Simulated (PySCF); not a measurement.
Si(CF3)2(F)2, SMILES FC(F)(F)[Si](F)(F)C(F)(F)F (PBE0/def2-SVP optimised geometry):

```
11

F      1.447    -1.382     0.045
C      0.973    -0.134     0.000
F      1.436     0.442    -1.114
F      1.462     0.533     1.045
Si    -0.946    -0.134     0.000
F     -1.462     1.382     0.000
F     -1.473    -0.877     1.317
C     -1.646    -1.043    -1.537
F     -1.173    -2.292    -1.590
F     -2.977    -1.106    -1.502
F     -1.290    -0.421    -2.664
```

Calculation: PBE0/def2-TZVP run with PySCF.

**Question.** What are the frontier orbital energies and the dipole moment?

**Answer.** HOMO-2 -12.51 eV, HOMO-1 -11.48 eV, HOMO -10.07 eV, LUMO -0.45 eV, LUMO+1 -0.42 eV; dipole moment 0.23 D.

On the same geometry PBE/def2-TZVP run with PySCF 2.14.0 gives HOMO-2 -10.25 eV, HOMO-1 -9.60 eV, HOMO -8.36 eV, LUMO -1.37 eV, LUMO+1 -1.34 eV; dipole moment 0.15 D.

Meta-Löwdin charges at PBE0/def2-TZVP: F1 -0.26, C2 0.55, F3 -0.26, F4 -0.26, Si5 1.40, F6 -0.47, F7 -0.47, C8 0.55, F9 -0.26, F10 -0.26, F11 -0.26.
